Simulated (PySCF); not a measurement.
Lowest empty level (eV) of eight silicon and germanium compounds: PBE beside PBE0, computed with PySCF for isolated molecules in the bases named; differences from unrounded values. The eight are the first of their class met in an unordered collection, after screening for sound electronic states; none was chosen by its value. Each molecule has one DFT geometry for both levels.

```tsv
molecule	basis	PBE0
C2H9FSi3, SMILES F[Si@H]1C[SiH2]C[SiH2]1	def2-TZVP	-0.63
C2H11NSi3, SMILES [SiH2]1N[Si@@H]([SiH2]1)CC	def2-TZVP	-0.40
C3H11NOSi, SMILES CC(C)O[SiH2]N	def2-TZVP	0.66
CH₅FN₂Si₂, SMILES N1[Si@@H](C=N[SiH2]1)F	def2-TZVP	-1.59
Si(H)2(Me)(vinyl) (C₃H₈Si), SMILES C=C[SiH2]C	def2-TZVP	-0.42
Si(Cl)3(SeH) (Cl3HSeSi), SMILES Cl[Si](Cl)(Cl)[SeH]	def2-TZVP	-1.01
C₂H₈ClNSi, SMILES Cl[SiH2][C@H](C)N	def2-TZVP	0.20
BrCl2H2NSi, SMILES [Si](Cl)(Br)(N)Cl	def2-TZVP	-0.46
```

**Question.** Estimate the PBE values and say how PBE differs from PBE0 over the set. (Estimate from the structure and the level; the computed values follow.)

**Answer.** 
```json
[
 {"molecule": "C2H9FSi3, SMILES F[Si@H]1C[SiH2]C[SiH2]1", "PBE": "-1.48", "difference": "-0.85"},
 {"molecule": "C2H11NSi3, SMILES [SiH2]1N[Si@@H]([SiH2]1)CC", "PBE": "-1.20", "difference": "-0.80"},
 {"molecule": "C3H11NOSi, SMILES CC(C)O[SiH2]N", "PBE": "-0.17", "difference": "-0.83"},
 {"molecule": "CH₅FN₂Si₂, SMILES N1[Si@@H](C=N[SiH2]1)F", "PBE": "-2.64", "difference": "-1.05"},
 {"molecule": "Si(H)2(Me)(vinyl) (C₃H₈Si), SMILES C=C[SiH2]C", "PBE": "-1.42", "difference": "-1.01"},
 {"molecule": "Si(Cl)3(SeH) (Cl3HSeSi), SMILES Cl[Si](Cl)(Cl)[SeH]", "PBE": "-1.92", "difference": "-0.91"},
 {"molecule": "C₂H₈ClNSi, SMILES Cl[SiH2][C@H](C)N", "PBE": "-0.70", "difference": "-0.90"},
 {"molecule": "BrCl2H2NSi, SMILES [Si](Cl)(Br)(N)Cl", "PBE": "-1.43", "difference": "-0.96"}
]
```
PBE lies below PBE0 in 8 and above it in 0 of the eight; the mean signed difference is -0.91 and the largest -1.05 eV.
